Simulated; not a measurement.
Mulliken charges of CH$_{6}$OSSn (`SC[O][SnH3]`) from r2SCAN/def2-TZVPP (PBE0-D4/def2-TZVP geometry).

```
atom   x (Å)   y (Å)   z (Å)  charge (e)
  S1   1.539  -0.362   1.215      -0.209
  C2   0.505  -1.270   0.013       0.129
  O3  -0.152  -0.476  -0.901      -0.537
 Sn4  -1.103   1.155  -0.272       0.730
  H5   2.418   0.116   0.319       0.097
  H6   1.144  -1.976  -0.524       0.072
  H7  -0.176  -1.843   0.657       0.065
  H8  -0.020   2.466  -0.211      -0.111
  H9  -2.245   1.343  -1.522      -0.123
 H10  -1.826   0.795   1.229      -0.114
```

Task: By hand: the dipole of these point charges (1 e Å = 4.8032 D).

Result: Σ q r = (-0.188, 0.230, 0.139) e Å, of length 0.328 e Å = 1.58 D.

Task: How does the dipole of the full density compare? (An estimate is asked.)

Result: Computed: (-0.083, 0.106, -0.013) e Å, 0.65 D; the point charges give 2.43 times that, at 31° from its direction.

Point charges leave out the atoms' own dipoles, such as those of lone pairs, and Mulliken's split depends on the basis, so the two needn't agree.

Wall times of runs on this molecule (10 atoms): PBE0-D4/def2-TZVPP single point, 2.9 s; PBE0-D4/def2-TZVP relaxation, 28 s. They ran on 4 threads of Arm Neoverse V1. The hosts were shared, so the times are rough. The program was a development build.
